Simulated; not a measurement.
Results of a calculation; reference values are marked as such.
Problem. Coulomb parameter of the 5f shell of neutral mendelevium in the model configuration [Rn] 5f13.5 7s1.5, as a second difference U = [E(n + 0.25) + E(n - 0.25) - 2 E(n)] / (0.25)^2 with all orbitals relaxed. "Bare": the charge of the atom changes with n. "Screened": the 7s shell takes up the change at fixed total charge, which measures U(5f,5f) + U(7s,7s) - 2 U(5f,7s). Level of theory: scalar-relativistic Kohn-Sham, PBE, spin-unpolarised, spherical densities, point nucleus (a radial shooting solver on a logarithmic mesh with Libxc functionals). Estimate both.

Solution. U(bare) = 10.776 eV, U(screened by 7s) = 3.761 eV, against the Slater integral F0(5f,5f) = 22.524 eV with frozen orbitals. The step up makes a negative ion, whose loosely bound charge lowers the bare value.

Timing: 5 timed runs behind this took 0.46 to 2.5 s of wall time each (median 0.48 s), on one thread (processor not recorded).
